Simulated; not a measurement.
Correlation energies from several functionals, in hartree. Species: Be [He] 2s2; Cn [Rn] 5f14 6d10 7s2; Mg2+ [Ne]; He [He]; As [Ar] 3d10 4s2 4p3. All-electron calculation, non-relativistic Kohn-Sham, r2SCAN, spin-polarised, spherical densities, point nucleus; meta-GGA in the generalised Kohn-Sham scheme. Program: a radial shooting solver on a logarithmic mesh with Libxc functionals. Every spin shell is full or empty, so the densities are truly spherical. Functionals are evaluated on that one density, not self-consistently.

| functional | Be | Cn | Mg2+ | He | As |
|---|---|---|---|---|---|
| PW92 | -0.22430 | -12.205 | -0.81828 | -0.11213 | -2.9280 |
| VWN5 | -0.22504 | -12.251 | -0.82248 | -0.11253 | -2.9421 |
| Wigner | -0.18361 | -6.0871 | -0.52820 | -0.095725 | -1.6711 |
| AM05 | -0.19653 | -11.581 | -0.73787 | -0.097577 | -2.7032 |
| TPSS | -0.087199 | -7.4180 | -0.37824 | -0.042621 | -1.5628 |
| revTPSS | -0.092748 | -7.4700 | -0.38783 | -0.045725 | -1.5879 |
| SCAN | -0.083018 | -7.4713 | -0.36487 | -0.037809 | -1.5687 |
| B95 | -0.092969 | -9.2850 | -0.43535 | -0.041849 | -1.8599 |
| Tao-Mo | -0.064501 | -7.2939 | -0.33874 | -0.028791 | -1.4880 |

Time and hardware: 5 timed runs behind this needed 0.14 to 0.57 s of wall time each (median 0.17 s), on one thread (processor not recorded).
